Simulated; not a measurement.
Reactions of `N=[C](N)[GeH3]`.

Calculated with an electronic-structure code (gas phase, PBE0-D4/def2-TZVP geometries, no zero-point term in ΔE). CCSD(T)/CBS adds triple-zeta CCSD(T) − MP2 to the extrapolated MP2 energy (def2 sets, frozen cores). This one scheme is used for every species. DFT in def2-TZVPP. B3LYP here is the variant with VWN-RPA as its local correlation; programs differ in this. For Ge outer-core shells are correlated without core-valence functions, which leaves a few kJ/mol of doubt a bond. Scalar relativity is left out up to krypton. One conformer a species, not always the lowest.

| reaction | CCSD(T)/CBS(def2) (kcal/mol) |
| --- | --- |
| `N=[C](N)[GeH3]` + H–F → `N=[C](F)[GeH3]` + NH₃ | 6.0 |
| `N=[C](N)[GeH3]` + `F[C@H]1O[Si@H]1[SiH3]` → `F[C@H]1O[Si@H]1[GeH3]` + `N=C(N)[SiH3]` | -5.4 |
| `N=[C](N)[GeH3]` + `BO` → `N=C(N)BO` + GeH₄ | -8.5 |
| `N=[C](N)[GeH3]` + H–F → `N=C(N)F` + GeH₄ | ? |
| `N=[C](N)[GeH3]` + `[F][Al]1[CH]=[CH]1` → `[GeH3][Al]1[CH]=[CH]1` + `N=C(N)F` | 32.4 |
| `N=[C](N)[GeH3]` + `BO[SiH2]SC` → `BO[SiH2][GeH3]` + `CSC(=N)N` | ? |

**Question.** Fill in the missing values. (Best estimate.)

**Answer.** The calculation gave: `N=[C](N)[GeH3]` + H–F → `N=C(N)F` + GeH₄: +2.7 kcal/mol; `N=[C](N)[GeH3]` + `BO[SiH2]SC` → `BO[SiH2][GeH3]` + `CSC(=N)N`: +11.9 kcal/mol.

Largest T1 diagnostic: 0.016, for `F[C@H]1O[Si@H]1[SiH3]`.

Wall-clock times of runs on species here (2 to 12 atoms): PBE0-D4/def2-TZVPP single point (16 runs), 0.15 to 6 s each on 2 to 4 threads; CCSD(T)/def2-TZVPP single point (16 runs), 0.25 s to 5.4 min each on 2 to 4 threads, plus one NVIDIA H100 GPU for one of the runs. They ran on various AMD EPYC and Arm Neoverse processors (where recorded). Some hosts and some GPUs were shared, so the times are rough. The program was a development build.
